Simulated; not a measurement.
(1) Predict a relaxed structure of Ag(CO)(CN) (AgC₂NO), charge 0, singlet, at PBE0-D4/def2-SVP.

## Answers

(1) 
```xyz
5

Ag   -0.004    0.002    0.001
C    -0.376    1.898    0.643
O    -0.579    2.946    0.997
C     0.371   -1.882   -0.637
N     0.588   -2.965   -1.004
```
Point group C∞v (tolerance 0.1 Å). The metal has 2 neighbours: C 2.04 Å, C 2.02 Å. This is one stationary point.

In the def2 sets Ag takes a core potential; there is no spin–orbit coupling.

The PBE0-D4/def2-SVP relaxation behind this (5 atoms in its input) took 8.5 s of wall time on 2 threads of AMD EPYC 9R45. The host was shared, and the program was a development build.
